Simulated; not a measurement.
Values are calculated unless marked as measured or tabulated.
Problem. These are the eigenvalues of the occupied orbitals of an atom or ion with whole-number occupations (eV). Code: a radial shooting solver on a logarithmic mesh with Libxc functionals. Model: scalar-relativistic Kohn-Sham, XLYP, spin-polarised, spherical densities, finite nucleus; Fermi nuclear charge, rms radius of each element as measured or else 0.836 A^(1/3) + 0.57 fm.

1s down: -146260.0
1s up: -146260.0
2s up: -28404.89
2s down: -28404.87
2p up: -22731.67
2p down: -22731.66
3s up: -7400.673
3s down: -7400.364
3p up: -5858.547
3p down: -5858.215
3d up: -4708.469
3d down: -4708.205
4s up: -2004.556
4s down: -2004.360
4p up: -1502.813
4p down: -1502.653
4d up: -1064.613
4d down: -1064.432
4f up: -624.3398
4f down: -624.0475
5s up: -485.6582
5s down: -484.7533
5p up: -324.1953
5p down: -323.0527
5d up: -173.3493
5d down: -172.0579
6s up: -91.9722
6s down: -90.9380
6p up: -54.0598
6p down: -53.3555
5f up: -36.1880
5f down: -34.9804

Which element is it, and in what charge state? The configuration may be excited. Open shells, if any, are filled with parallel spins first.

Solution. Z = 101, mendelevium, charge +3: Md3+ in [Rn] 5f12. The list shows which subshells hold electrons but not how many an open one holds; the 1s level, -5375 hartree, gives Z - s = 103.7 by -(Z - s)^2/2, which with screening and relativity narrows Z to a few neighbours, and the depths of the outer levels then fix element, charge and occupations together.

Cost: the run behind this took 0.46 s of wall time on one thread (processor not recorded).
